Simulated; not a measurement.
Reactions of `CB(F)[CH2][AlH2]`.

Calculated with an electronic-structure code (gas phase, PBE0-D4/def2-TZVP geometries, no zero-point term in ΔE). CCSD(T)/CBS is the MP2 limit (def2-TZVPP, def2-QZVPP) plus CCSD(T) − MP2 in def2-TZVPP, frozen cores. This one scheme is used for every species. Double bonds are as drawn, so ΔE can hold a change between cis and trans. DFT in def2-TZVPP. B3LYP here is the variant with VWN-RPA as its local correlation; programs differ in this. For Ga, Ge outer-core shells are correlated without core-valence functions, which leaves a few kJ/mol of doubt a bond. Scalar relativity is left out up to krypton. One conformer a species, not always the lowest. Close contacts that the SMILES don't draw, and that count in the energies: Al···S 2.51 Å in `N=CS[CH2][AlH2]`; Al···F 2.08 Å in `C=C(F)[SiH2][O][AlH2]`.

```csv
reaction,CCSD(T)/CBS(def2) (eV)
`CB(F)[CH2][AlH2]` + `[NH2][GaH][OH]` → `CB(N)F` + `[OH][GaH][CH2][AlH2]`,-0.68
`CB(F)[CH2][AlH2]` + `O/C=C\Cl` → `[AlH2]/[CH]=C/Cl` + `CB(F)CO`,0.59
`CB(F)[CH2][AlH2]` + `N=CS` → `N=CS[CH2][AlH2]` + `CBF`,0.67
`CB(F)[CH2][AlH2]` + `BB(C)F` → `C[B](F)[AlH2]` + `BCB(C)F`,?
`CB(F)[CH2][AlH2]` + `C=C(F)[SiH2]O` → `C=C(F)[SiH2][O][AlH2]` + `CB(C)F`,-1.71
`CB(F)[CH2][AlH2]` + `[F][GeH3]` → `CB(F)F` + `[AlH2][CH2][GeH3]`,?
`CB(F)[CH2][AlH2]` + `COB(C)F` → `CB(C)F` + `COB(F)[CH2][AlH2]`,0.04
`CB(F)[CH2][AlH2]` + `C[SiH3]` → `CB(F)[SiH3]` + `C[CH2][AlH2]`,?
`CB(F)[CH2][AlH2]` + `CC[SiH2][AlH2]` → `CB(F)[SiH2][AlH2]` + `CC[CH2][AlH2]`,0.95
`CB(F)[CH2][AlH2]` + `BNC` → `BN(C)B(C)F` + `[CH3][AlH2]`,-0.59
```

Question: Fill in the missing values. (Estimate.)

Answer: The calculation gave: `CB(F)[CH2][AlH2]` + `BB(C)F` → `C[B](F)[AlH2]` + `BCB(C)F`: +0.26 eV; `CB(F)[CH2][AlH2]` + `[F][GeH3]` → `CB(F)F` + `[AlH2][CH2][GeH3]`: -0.76 eV; `CB(F)[CH2][AlH2]` + `C[SiH3]` → `CB(F)[SiH3]` + `C[CH2][AlH2]`: +1.26 eV.

Largest T1 diagnostic: 0.014, for `CB(F)[SiH2][AlH2]`.

Wall-clock times of runs on species here (5 to 14 atoms): PBE0-D4/def2-TZVPP single point (30 runs), 0.7 to 5 s each; MP2/def2-QZVPP single point (26 runs), 4.6 to 57 s each; PBE0-D4/def2-TZVP relaxation (30 runs), 2.9 s to 2.2 min each; PBE0-D4/def2-TZVP vibrational analysis (21 runs), 18 s to 4.3 min each. They ran on 2 to 4 threads of various AMD EPYC, Arm Neoverse and Intel Xeon processors (where recorded). Some hosts were shared, and the program was a development build.
